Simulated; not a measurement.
Species: Rf12+. Configuration: [Rn] 5f6 (the NIST ground configuration).

All-electron calculation, Dirac Kohn-Sham, PBE, spin-unpolarised, spherical densities, point nucleus; open shells fill j = l - 1/2 first. Program: a radial shooting solver on a logarithmic mesh with Libxc functionals.

Energy parts (hartree):
total: -38735.3383
kinetic: 52009.8822
electron-nucleus: -103472.4012
Hartree: 13323.8299
exchange-correlation: -596.6492

Orbitals (lengths in bohr, moments of r in powers of bohr; r(max) is where P^2 peaks; r(90%) holds 90 % of the orbital's charge):
orbital  occ.  eigenvalue (hartree)      <r^2>  r(90%)    r(max)      <r>  small-component weight
1s1/2       2             -5807.201  0.0001798  0.0211  0.006307  0.01119                1.72e-01
2s1/2       2             -1146.382   0.002595  0.0738   0.03963  0.04609                4.16e-02
2p1/2       2             -1108.734   0.001734  0.0632   0.02710  0.03659                4.18e-02
2p3/2       4             -843.7953   0.002889  0.0792   0.03777  0.04864                3.32e-02
3s1/2       2             -306.8494    0.01697   0.180    0.1130   0.1211                1.45e-02
3p1/2       2             -289.9824    0.01505   0.172    0.1038   0.1130                1.45e-02
3p3/2       4             -226.9880    0.02106   0.202    0.1247   0.1344                1.19e-02
3d3/2       4             -202.1086    0.01555   0.179   0.09490   0.1151                1.18e-02
3d5/2       6             -190.4505    0.01710   0.187    0.1002   0.1211                1.12e-02
4s1/2       2             -90.04620    0.07684   0.373    0.2504   0.2605                5.52e-03
4p1/2       2             -82.23534    0.07557   0.373    0.2455   0.2573                5.41e-03
4p3/2       4             -64.80162     0.1006   0.429    0.2844   0.2975                4.43e-03
4d3/2       4             -52.99231    0.09690   0.428    0.2706   0.2900                4.21e-03
4d5/2       6             -49.98406     0.1043   0.444    0.2811   0.3012                3.99e-03
4f5/2       6             -34.45117    0.09210   0.431    0.2326   0.2820                3.65e-03
4f7/2       8             -33.59424    0.09542   0.439    0.2370   0.2873                3.56e-03
5s1/2       2             -27.88603     0.3040   0.733    0.5042   0.5214                2.00e-03
5p1/2       2             -24.58239     0.3205   0.757    0.5127   0.5342                1.90e-03
5p3/2       4             -19.79019     0.4201   0.866    0.5866   0.6122                1.53e-03
5d3/2       4             -15.02309     0.4818   0.938    0.6123   0.6528                1.32e-03
5d5/2       6             -14.29301     0.5165   0.971    0.6338   0.6762                1.25e-03
6s1/2       2             -10.24915      1.168    1.43    0.9897    1.026                6.58e-04
6p1/2       2              -9.02719      1.308    1.52     1.039    1.085                5.93e-04
5f5/2       6              -8.71269     0.7082    1.17    0.6959   0.7852                9.02e-04
5f7/2       0              -8.56101     0.7313    1.19    0.7073   0.7981                8.77e-04
6p3/2       4              -7.79656      1.677    1.71     1.184    1.230                4.81e-04
6d3/2       0              -6.13470      2.156    1.95     1.327    1.392                3.85e-04
6d5/2       0              -5.96153      2.281    2.01     1.369    1.432                3.68e-04
7s1/2       0              -5.19233      3.752    2.53     1.845    1.844                2.65e-04

The highest occupied level is 6p3/2 at -212.16 eV. The configuration is held as typed, so some empty levels lie below it. Summed over all electrons, <r^2> = 27.24 bohr^2, which gives a Langevin (diamagnetic) susceptibility term of -21.6 x 10^-6 cm^3/mol.

Cost: the run behind this needed 0.28 s of wall time on one thread (processor not recorded).
